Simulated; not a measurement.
Reactions of CH$_{5}$FN$_{2}$OSi, SMILES `N[SiH](F)N=CO`.

Computed with an electronic-structure code on PBE0-D4/def2-TZVP structures; ΔE is electronic, products minus reactants. CCSD(T)/CBS adds triple-zeta CCSD(T) − MP2 to the extrapolated MP2 energy (def2 sets, frozen cores). This one scheme is used for every species, atoms too. Double bonds are as drawn, so ΔE can hold a change between cis and trans. No spin–orbit coupling; open shells (•) take unrestricted orbitals. Spin–orbit coupling would lower the free atoms: a little for C, F, O, Si. Elements past krypton have def2 core potentials. For Sb outer-core shells are correlated without core-valence functions, so the limit isn't a true one: a few kJ/mol of doubt a bond, and 10 to 20 or more in all where bonds break to atoms. One conformer a species, not always the lowest.

Question: Order these by ΔE at CCSD(T)/CBS, lowest first. (An estimate is asked.)
A. `N[SiH](F)/N=C/O` + `N[SiH](O)S` → `N[Si@H](F)S[Si@@H](N)O` + `N=CO`
B. `N[SiH](F)/N=C/O` + CH₃SH → `CS[SiH](N)F` + `N=CO`
C. `N[SiH](F)/N=C/O` → `N[Si]F` + `N=CO`
D. `N[SiH](F)/N=C/O` + CH₃OH → `CO[SiH](N)F` + `N=CO`
E. `N[SiH](F)/N=C/O` → C• + F• + 5 H• + 2 N• + O• + Si•
F. `N[SiH](F)/N=C/O` + H₂ → `N[SiH2]F` + `N=CO`
G. `N[SiH](F)/N=C/O` + `[OH][SbH2]` → `N[SiH](F)[O][SbH2]` + `N=CO`

Answer: G (-16.1 kcal/mol), D (-11.6 kcal/mol), A (-3.4 kcal/mol), B (+0.2 kcal/mol), F (+11.7 kcal/mol), C (+48.4 kcal/mol), E (+1042.8 kcal/mol).

Largest T1 diagnostic: 0.014, for `[OH][SbH2]`.

Wall times of runs on species here (2 to 14 atoms): PBE0-D4/def2-TZVP relaxation (13 runs), 0.15 to 73 s each on 2 to 4 threads, plus one NVIDIA H100 GPU for one of the runs; PBE0-D4/def2-TZVP vibrational analysis (10 runs), 0.15 s to 3.2 min each on 2 to 4 threads. They ran on various AMD EPYC, Arm Neoverse and Intel Xeon processors (where recorded). Some hosts and some GPUs were shared, and the program was a development build.
